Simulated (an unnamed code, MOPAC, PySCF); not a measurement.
Species: Be2 (charge 0, singlet). SMILES: [Be].[Be]
Coordinates optimised at B3LYP-D3(BJ)/def2-TZVP (unnamed code):
```
Be
Be 1 2.6200
```
Charge 0, spin multiplicity 1.

Unscaled harmonic wavenumbers (cm⁻¹) in rising order, each level at the stationary point that it reaches from this structure (no distance between atoms moves by over 0.3 Å); the order of modes can differ between levels, and a negative number is imaginary. B3LYP-D3(BJ)/def2-TZVP (PySCF, at the structure above): 330.

AM1 (MOPAC): 227. Zero-point energy 0.3 against 0.5 kcal/mol.

PM7 (MOPAC): 200. Zero-point energy 0.3 against 0.5 kcal/mol.

B3LYP/6-31G* (unnamed code): 277. Zero-point energy 0.4 against 0.5 kcal/mol.
